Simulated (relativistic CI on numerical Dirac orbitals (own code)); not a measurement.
**Og76+: computed level list**

These numbers are calculated, not measured: Dirac-Coulomb-Breit CI, orbitals from a KLI potential per configuration, model QED (radiative potential, 1s self-energy scaled to tabulated hydrogen-like ionisation energies up to Z = 110 and extrapolated), unscaled Slater integrals (own radial code, finite nucleus).

Configuration list (outside the closed core [Ar] 3d10): 4s2.4p6.4d6, 4s2.4p6.4d5.4f, 4s2.4p5.4d7, 4s2.4p4.4d8, 4s.4p6.4d7, 4s.4p6.4d6.4f, 4s2.4p6.4d5.5s, 4p6.4d8, 4s2.4p6.4d5.5p, 4s2.4p6.4d4.5s2, 4s2.4p6.4d5.5d, 4s2.4p4.4d7.5s, 4s2.4p6.4d5.6s, 4s.4p6.4d6.5s, 4s.4p6.4d5.5s2, 4p6.4d7.5s. Levels of other configurations are missing.

The lowest level is 4s2.4p6.4d6 3F_4, with 43 % of that term; Hund's rules for 4s2.4p6.4d6 give 5D with J = 4, of which the calculation keeps J, while another term leads.

```csv
No.,Configuration,Term,J,E (eV),%,jj configuration (%)
1,4s2.4p6.4d6,3F,4,0.000,43,4d5/2^2 (100)
2,4s2.4p6.4d6,3P,2,6.083,34,4d5/2^2 (100)
3,4s2.4p6.4d6,3P,0,21.700,60,4d5/2^2 (99)
4,4s2.4p6.4d6,5D,3,196.032,50,4d3/2^3 4d5/2^3 (100)
5,4s2.4p6.4d6,5D,4,196.235,47,4d3/2^3 4d5/2^3 (100)
6,4s2.4p6.4d6,5D,1,199.653,38,4d3/2^3 4d5/2^3 (100)
7,4s2.4p6.4d6,3G,5,202.805,63,4d3/2^3 4d5/2^3 (100)
8,4s2.4p6.4d6,3H,6,203.185,62,4d3/2^3 4d5/2^3 (100)
9,4s2.4p6.4d6,3F,2,207.891,46,4d3/2^3 4d5/2^3 (100)
10,4s2.4p6.4d6,3D,3,209.440,36,4d3/2^3 4d5/2^3 (100)
11,4s2.4p6.4d6,3P,0,215.198,50,4d3/2^3 4d5/2^3 (99)
12,4s2.4p6.4d6,3P,1,220.461,77,4d3/2^3 4d5/2^3 (100)
13,4s2.4p6.4d6,1G,4,220.677,52,4d3/2^3 4d5/2^3 (100)
14,4s2.4p6.4d6,3F,3,221.346,59,4d3/2^3 4d5/2^3 (100)
15,4s2.4p6.4d6,1D,2,221.920,34,4d3/2^3 4d5/2^3 (99)
16,4d5(2F).4f,3H°,4,395.404,22,4d5/2 4f5/2 (99)
17,4s2.4p6.4d6,5D,2,395.804,66,4d3/2^2 4d5/2^4 (100)
18,4s2.4p6.4d6,5D,0,397.296,68,4d3/2^2 4d5/2^4 (100)
19,4d5(2F).4f,3G°,3,398.362,22,4d5/2 4f5/2 (99)
20,4s2.4p6.4d6,3H,4,400.274,42,4d3/2^2 4d5/2^4 (100)
21,4d5(2F).4f,3F°,2,401.402,26,4d5/2 4f5/2 (99)
22,4s2.4p6.4d6,5D,3,402.011,40,4d3/2^2 4d5/2^4 (100)
23,4s2.4p6.4d6,3H,5,404.118,63,4d3/2^2 4d5/2^4 (100)
24,4d5(2D).4f,3H°,5,405.741,20,4d5/2 4f5/2 (98)
25,4s2.4p6.4d6,1I,6,406.893,62,4d3/2^2 4d5/2^4 (100)
26,4d5(2D).4f,3D°,1,408.577,27,4d5/2 4f5/2 (99)
27,4s2.4p6.4d6,3D,1,409.277,51,4d3/2^2 4d5/2^4 (100)
28,4s2.4p6.4d6,3F,3,409.335,44,4d3/2^2 4d5/2^4 (100)
29,4d5(2D).4f,3P°,0,410.190,48,4d5/2 4f5/2 (99)
30,4s2.4p6.4d6,1G,4,411.825,46,4d3/2^2 4d5/2^4 (100)
31,4s2.4p6.4d6,3F,2,412.761,35,4d3/2^2 4d5/2^4 (100)
32,4s2.4p6.4d6,3F,2,421.798,62,4d3/2^2 4d5/2^4 (100)
33,4s2.4p6.4d6,3F,4,426.266,62,4d3/2^2 4d5/2^4 (100)
34,4s2.4p6.4d6,1D,2,438.010,68,4d3/2^2 4d5/2^4 (100)
35,4s2.4p6.4d6,1S,0,451.993,74,4d3/2^2 4d5/2^4 (99)
36,4d5(2D).4f,3F°,4,468.239,28,4d5/2 4f7/2 (97)
37,4d5(2D).4f,3H°,6,469.589,32,4d5/2 4f7/2 (99)
38,4d5(2F).4f,3D°,2,477.276,23,4d5/2 4f7/2 (94)
39,4d5(2D).4f,3G°,5,483.780,26,4d5/2 4f7/2 (91)
40,4d5(2F).4f,3F°,3,485.794,21,4d5/2 4f7/2 (94)
41,4d5(4P).4f,3D°,1,499.397,31,4d5/2 4f7/2 (95)
42,4p5.4d7(4F),5G°,6,546.514,53,4p3/2^3 4d5/2^3 (98)
43,4p5.4d7(2D),3P°,0,553.133,60,4p3/2^3 4d5/2^3 (98)
44,4p5.4d7(2G),3G°,5,553.472,42,4p3/2^3 4d5/2^3 (89)
45,4p5.4d7(2P),3D°,3,555.003,45,4p3/2^3 4d5/2^3 (92)
46,4p5.4d7(2D),3F°,4,566.031,42,4p3/2^3 4d5/2^3 (82)
47,4p5.4d7(2P),3P°,2,566.221,30,4p3/2^3 4d5/2^3 (86)
48,4p5.4d7(4F),3F°,4,570.342,41,4p3/2^3 4d5/2^3 (83)
49,4p5.4d7(2D),3P°,2,571.049,30,4p3/2^3 4d5/2^3 (89)
50,4p5.4d7(2P),3D°,3,572.474,25,4p3/2^3 4d5/2^3 (62)
51,4p5.4d7(2D),3P°,1,577.977,18,4p3/2^3 4d5/2^3 (56)
52,4p5.4d7(2D),3D°,3,580.075,45,4p3/2^3 4d5/2^3 (87)
53,4d5(2F).4f,3H°,4,587.588,21,4d3/2^3 4d5/2^2 4f5/2 (98)
54,4d5(2F).4f,3G°,3,588.972,22,4d3/2^3 4d5/2^2 4f5/2 (97)
55,4p5.4d7(2D),1P°,1,589.591,19,4p3/2^3 4d5/2^3 (58)
56,4d5(2F).4f,3F°,2,590.633,22,4d3/2^3 4d5/2^2 4f5/2 (98)
57,4d5(2G).4f,3H°,5,592.408,24,4d3/2^3 4d5/2^2 4f5/2 (99)
58,4d5(2H).4f,3I°,6,592.422,30,4d3/2^3 4d5/2^2 4f5/2 (99)
59,4d5(4P).4f,5D°,0,593.227,34,4d3/2^3 4d5/2^2 4f5/2 (98)
60,4d5(2F).4f,3D°,1,593.453,21,4d3/2^3 4d5/2^2 4f5/2 (73)
61,4d5(2F).4f,3I°,5,594.468,19,4d3/2^3 4d5/2^2 4f5/2 (98)
62,4d5(4D).4f,5H°,3,595.250,22,4d3/2^3 4d5/2^2 4f5/2 (97)
63,4d5(4G).4f,3G°,4,595.953,21,4d3/2^3 4d5/2^2 4f5/2 (99)
64,4d5(2H).4f,3K°,7,596.380,30,4d3/2^3 4d5/2^2 4f5/2 (99)
65,4d5(4D).4f,5G°,2,596.493,43,4d3/2^3 4d5/2^2 4f5/2 (99)
66,4d5(2F).4f,3F°,3,598.581,24,4d3/2^3 4d5/2^2 4f5/2 (99)
67,4d5(2H).4f,3L°,8,600.294,25,4d3/2^3 4d5/2^2 4f5/2 (100)
68,4s2.4p6.4d6,3P,1,600.909,54,4d3/2 4d5/2^5 (100)
69,4d5(2F).4f,3I°,6,601.067,21,4d3/2^3 4d5/2^2 4f5/2 (99)
70,4d5(2F).4f,3I°,5,602.172,26,4d3/2^3 4d5/2^2 4f5/2 (99)
```

Energies count from the lowest computed level; ° marks odd parity. Percentages are summed over parent terms; the parents shown are those of the largest component, closed shells are left out there. Filled j subshells are mostly left out of the jj labels.

The mean weight of the leading LS term, summed over parents, in these 70 levels is 40 %, and that of the leading jj configuration (from the same eigenvectors) 96 %, so jj coupling describes them better and the LS labels are nominal.

At this charge energies of transitions that change n are usually good to better than 1 %, and those within a shell (Δn = 0) to a few per cent.

LS names give the leading component of a level, which can be under half, so a name can repeat, a term be missing and a line seem to break the LS rules.

The calculation behind this needed 3.5 s of wall time on one thread (processor not recorded).
